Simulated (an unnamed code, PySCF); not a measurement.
The PySCF input:
```python
from pyscf import gto, scf, cc

mol = gto.M(
    atom='''
O     1.59952733    0.87545052   -0.67687010
S     0.60214094    0.39875339    0.24138734
O     0.78650253    0.70464053    1.63338603
C    -1.06639478    0.92788654   -0.29957718
C    -1.60702172   -0.31440064   -0.97277248
C    -1.15076282   -1.51187602   -0.13277313
C     0.35103521   -1.40161625    0.01280255
H    -1.61765612    1.19700565    0.59605374
H    -0.96068093    1.78115244   -0.95933744
H    -2.69436558   -0.28881279   -1.05393113
H    -1.18825946   -0.39722459   -1.97751409
H    -1.44273338   -2.45088175   -0.60455652
H    -1.61813355   -1.46124186    0.85248222
H     0.75341325   -1.91841049    0.87624760
H     0.88478642   -1.68233103   -0.88984786
''',
    basis='sto-3g',
    verbose=4,
)

mf = scf.RHF(mol)
mf.kernel()

mycc = cc.CCSD(mf, frozen=11)
mycc.kernel()
et = mycc.ccsd_t()
print('E(CCSD(T)) = %.10f' % (mycc.e_tot + et))
```

Q: Convert this to an input for the unnamed code.

A: Several could match; the one computed here: 
Unnamed-code input:
```yaml
crystal:
  periodic: [false, false, false]
  atoms:
    - {symbol: O, position_ang: [1.59952733, 0.87545052, -0.67687010]}
    - {symbol: S, position_ang: [0.60214094, 0.39875339, 0.24138734]}
    - {symbol: O, position_ang: [0.78650253, 0.70464053, 1.63338603]}
    - {symbol: C, position_ang: [-1.06639478, 0.92788654, -0.29957718]}
    - {symbol: C, position_ang: [-1.60702172, -0.31440064, -0.97277248]}
    - {symbol: C, position_ang: [-1.15076282, -1.51187602, -0.13277313]}
    - {symbol: C, position_ang: [0.35103521, -1.40161625, 0.01280255]}
    - {symbol: H, position_ang: [-1.61765612, 1.19700565, 0.59605374]}
    - {symbol: H, position_ang: [-0.96068093, 1.78115244, -0.95933744]}
    - {symbol: H, position_ang: [-2.69436558, -0.28881279, -1.05393113]}
    - {symbol: H, position_ang: [-1.18825946, -0.39722459, -1.97751409]}
    - {symbol: H, position_ang: [-1.44273338, -2.45088175, -0.60455652]}
    - {symbol: H, position_ang: [-1.61813355, -1.46124186, 0.85248222]}
    - {symbol: H, position_ang: [0.75341325, -1.91841049, 0.87624760]}
    - {symbol: H, position_ang: [0.88478642, -1.68233103, -0.88984786]}
basis:
  gaussian:
    orbitals: STO-3G
magnetization: {spin_polarized: false}
correlation: {method: ccsd_t, electrons: outside_noble_gas}
accuracy: high
```

Both were run: PySCF gave -695.202848 Eh and the unnamed code -695.202848 Eh, 0.000 mEh apart.
